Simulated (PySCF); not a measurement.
H₄Al₂Cl₄N₂, singlet, geometry from GFN2-xTB (such geometries of metal compounds can be far from the true shape); DF-R2SCAN/3-21G run with PySCF.

The PySCF input:
```python
from pyscf import gto, scf, dft

mol = gto.Mole()
mol.atom = '''
    Al    1.403608   -0.050997   -0.003511
    Al   -1.403457    0.051113    0.020575
    N     0.050925    1.390021    0.042111
    H     0.067377    2.029498   -0.751440
    H     0.079508    1.979804    0.872981
    Cl    2.369817   -0.073365    1.780200
    Cl    2.225934   -0.094072   -1.856412
    N    -0.050006   -1.389312    0.061930
    H    -0.080389   -2.039535   -0.722424
    H    -0.063846   -1.967721    0.901130
    Cl   -2.338028    0.097887    1.820595
    Cl   -2.258372    0.069049   -1.817935
'''
mol.basis = '3-21g'
mol.charge = 0
mol.spin = 0
mol.verbose = 4
mol.build()

mf = dft.RKS(mol)
mf.xc = 'r2scan'
mf.init_guess = 'mod_huckel'
mf = mf.density_fit(auxbasis='def2-universal-jkfit')
mf.kernel()
```

Task: What does PySCF print? Leave out banner, timings and long lists.

Result: 
```
PySCF version 2.14.0

[INPUT] verbose = 4
[INPUT] num. atoms = 12
[INPUT] num. electrons = 112
[INPUT] charge = 0
[INPUT] spin (= nelec alpha-beta = 2S) = 0
[INPUT] symmetry False subgroup None
[INPUT] Mole.unit = angstrom
[INPUT] Symbol           X                Y                Z      unit          X                Y                Z       unit  Magmom
[...]
nuclear repulsion = 922.031855030093
number of shells = 60
number of NR pGTOs = 204
number of NR cGTOs = 104
basis = 3-21g
ecp = {}

******** <class 'pyscf.df.df_jk.DFRKS'> ********
method = DFRKS
initial guess = mod_huckel
damping factor = 0
level_shift factor = 0
DIIS = <class 'pyscf.scf.diis.CDIIS'>
diis_start_cycle = 1
diis_space = 8
diis_damp = 0
SCF conv_tol = 1e-09
SCF conv_tol_grad = None
SCF max_cycles = 50
direct_scf = False
XC library pyscf.dft.libxc version 7.1.2
    S. Lehtola, C. Steigemann, M. J. T. Oliveira, and M. A. L. Marques,  SoftwareX 7, 1–5 (2018)
XC functionals = r2scan
    J. W. Furness, A. D. Kaplan, J. Ning, J. P. Perdew, and J. Sun,  J. Phys. Chem. Lett. 11, 8208–8215 (2020)
    J. W. Furness, A. D. Kaplan, J. Ning, J. P. Perdew, and J. Sun,  J. Phys. Chem. Lett. 11, 9248–9248 (2020)
    J. W. Furness, A. D. Kaplan, J. Ning, J. P. Perdew, and J. Sun,  J. Phys. Chem. Lett. 11, 8208–8215 (2020)
    J. W. Furness, A. D. Kaplan, J. Ning, J. P. Perdew, and J. Sun,  J. Phys. Chem. Lett. 11, 9248–9248 (2020)
radial grids:
    Treutler-Ahlrichs [JCP 102, 346 (1995); DOI:10.1063/1.469408] (M4) radial grids

becke partition: Becke, JCP 88, 2547 (1988); DOI:10.1063/1.454033
pruning grids: <function nwchem_prune>
grids dens level: 3
symmetrized grids: False
atomic radii adjust function: <function treutler_atomic_radii_adjust>
small_rho_cutoff = 0
Set gradient conv threshold to 3.16228e-05
Initial guess from on-the-fly Huckel, doi:10.1021/acs.jctc.8b01089,
employing the updated GWH rule from doi:10.1021/ja00480a005.
Spherically averaged atomic HF for {'N', 'Cl', 'H', 'Al'}

******** <class 'pyscf.scf.atom_hf.AtomSphAverageRHF'> ********
method = AtomSphAverageRHF
initial guess = minao
damping factor = 0
level_shift factor = 0
DIIS = <class 'pyscf.scf.diis.CDIIS'>
diis_start_cycle = 1
diis_space = 8
diis_damp = 0
SCF conv_tol = 1e-09
SCF conv_tol_grad = None
SCF max_cycles = 50
direct_scf = True
direct_scf_tol = 1e-13
atom = Al
Set gradient conv threshold to 3.16228e-05
Initial guess from minao.
init E= -240.240496319342
[...]
cycle= 3 E= -53.5325756378769  delta_E= -0.000241  |g|=    0  |ddm|= 0.0209
cycle= 4 E= -53.5325766134711  delta_E= -9.76e-07  |g|=    0  |ddm|= 0.00216
cycle= 5 E= -53.532576613501  delta_E= -3e-11  |g|=    0  |ddm|= 9.31e-06
Extra cycle  E= -53.532576613501  delta_E= 2.84e-14  |g|=    0  |ddm|= 2.08e-08
Atomic HF for atom  N  converged. SCF energy = -53.532576613501

******** 1 electron system ********
Atomic HF for atom  H  converged. SCF energy = -0.496198609380939

******** <class 'pyscf.scf.atom_hf.AtomSphAverageRHF'> ********
method = AtomSphAverageRHF
initial guess = minao
damping factor = 0
level_shift factor = 0
DIIS = <class 'pyscf.scf.diis.CDIIS'>
diis_start_cycle = 1
diis_space = 8
diis_damp = 0
SCF conv_tol = 1e-09
SCF conv_tol_grad = None
SCF max_cycles = 50
direct_scf = True
direct_scf_tol = 1e-13
atom = Cl
Set gradient conv threshold to 3.16228e-05
Initial guess from minao.
init E= -456.748431230237
cycle= 1 E= -457.080088232628  delta_E= -0.332  |g|=    0  |ddm|= 0.0996
cycle= 2 E= -457.080091418687  delta_E= -3.19e-06  |g|=    0  |ddm|= 0.00543
cycle= 3 E= -457.080091531075  delta_E= -1.12e-07  |g|=    0  |ddm|= 0.000877
cycle= 4 E= -457.080091536778  delta_E= -5.7e-09  |g|=    0  |ddm|= 0.000265
cycle= 5 E= -457.080091536926  delta_E= -1.48e-10  |g|=    0  |ddm|= 4.16e-05
Extra cycle  E= -457.080091536926  delta_E= 5.68e-13  |g|=    0  |ddm|= 2.06e-07
Atomic HF for atom  Cl  converged. SCF energy = -457.080091536926

[...]
tot grids = 180920
init E= -2424.55959357064
[...]
cycle= 1 E= -2424.81294430463  delta_E= -0.253  |g|=  1.6  |ddm|= 4.63
[...]
cycle= 2 E= -2423.84842285048  delta_E= 0.965  |g|= 2.41  |ddm|= 7.21
[...]
cycle= 3 E= -2425.49689439607  delta_E= -1.65  |g|= 0.383  |ddm|=  5.6
[...]
cycle= 4 E= -2425.53076221405  delta_E= -0.0339  |g|= 0.145  |ddm|= 0.671
[...]
cycle= 5 E= -2425.53633532459  delta_E= -0.00557  |g|= 0.0167  |ddm|= 0.184
[...]
cycle= 6 E= -2425.53643045961  delta_E= -9.51e-05  |g|= 0.00187  |ddm|= 0.0375
[...]
cycle= 7 E= -2425.53643158583  delta_E= -1.13e-06  |g|= 0.000289  |ddm|= 0.00407
[...]
cycle= 8 E= -2425.5364316115  delta_E= -2.57e-08  |g|= 0.000109  |ddm|= 0.000603
[...]
cycle= 9 E= -2425.53643161503  delta_E= -3.53e-09  |g|= 2.06e-05  |ddm|= 0.000182
[...]
cycle= 10 E= -2425.53643161516  delta_E= -1.28e-10  |g|= 3.05e-06  |ddm|= 3.57e-05
[...]
Extra cycle  E= -2425.53643161516  delta_E= -4.55e-12  |g|= 4.81e-06  |ddm|= 8.78e-06
converged SCF energy = -2425.53643161516
```
